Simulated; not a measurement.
Reactions of C₂H₁₀OSi₂ (`C[SiH2]C[SiH2]O`).

Program: an electronic-structure code. Geometries: PBE0-D4/def2-TZVP. ΔE: electronic, gas phase. CCSD(T)/CBS is the MP2 limit (def2-TZVPP, def2-QZVPP) plus CCSD(T) − MP2 in def2-TZVPP, frozen cores. This one scheme is used for every species. DFT in def2-TZVPP. def2 core potentials past Kr. For Ge, Sn outer-core shells are correlated without core-valence functions, which leaves a few kJ/mol of doubt a bond. Scalar relativity is left out up to krypton. One conformer a species, not always the lowest.

| reaction | ωB97X-V (kJ/mol) | CCSD/CBS(def2) (kJ/mol) | B2PLYP (kJ/mol) |
| --- | --- | --- | --- |
| `C[SiH2]C[SiH2]O` + `N[Si](O)(F)F` → `O[SiH2]N[Si](O)(F)F` + `C[SiH2]C` | -67 | -67 | -70 |
| `C[SiH2]C[SiH2]O` + ethane → `CC[SiH2]O` + `C[SiH2]C` | 14 | 15 | 13 |
| `C[SiH2]C[SiH2]O` + `FC(Cl)Cl` → `C[SiH2]C[SiH2]Cl` + `OC(F)Cl` | -50 | -44 | -46 |
| `C[SiH2]C[SiH2]O` + `[SiH3][CH2][SnH2][SH]` → `C[SiH2][SnH2][SH]` + `O[SiH2]CC[SiH3]` | 26 | 32 | 28 |
| `C[SiH2]C[SiH2]O` + H₂O → `C[SiH2]O` + `C[SiH2]O` | -87 | -86 | -95 |
| `C[SiH2]C[SiH2]O` + `CC=S` → `C[SiH2]CC=S` + `C[SiH2]O` | 2 | 2 | -1 |
| `C[SiH2]C[SiH2]O` + `C[O][GeH3]` → `O[SiH2][O][GeH3]` + `CC[SiH2]C` | -159 | -167 | -165 |
| `C[SiH2]C[SiH2]O` + `CBN` → `CBN[SiH2]C` + `C[SiH2]O` | -38 | -40 | -40 |
| `C[SiH2]C[SiH2]O` + `FBS` → `C[SiH2]F` + `O[SiH2]CBS` | -20 | -25 | -23 |
| `C[SiH2]C[SiH2]O` + `O[SiH](Cl)[GeH3]` → `O[SiH2][SiH](O)Cl` + `C[SiH2][CH2][GeH3]` | 39 | 40 | 42 |

Give the CCSD(T)/CBS values in the same order. (Best estimate.)

The program gave: -66, 15, -43, 33, -83, 2, -164, -39, -24, 40 kJ/mol.

Largest T1 diagnostic: 0.016, for `CC=S`.

Wall-clock times of runs on species here (3 to 15 atoms): PBE0-D4/def2-TZVPP single point (27 runs), 0.2 to 4.6 s each on 2 to 4 threads, plus one NVIDIA H100 GPU for 5 of the runs; CCSD(T)/def2-QZVPP single point (4 runs), 1.4 s to 4.8 min each on 2 threads, plus one NVIDIA H100 GPU for one of the runs. They ran on various AMD EPYC, Arm Neoverse and Intel Xeon processors (where recorded). Some hosts and some GPUs were shared, so the times are rough. The program was a development build.
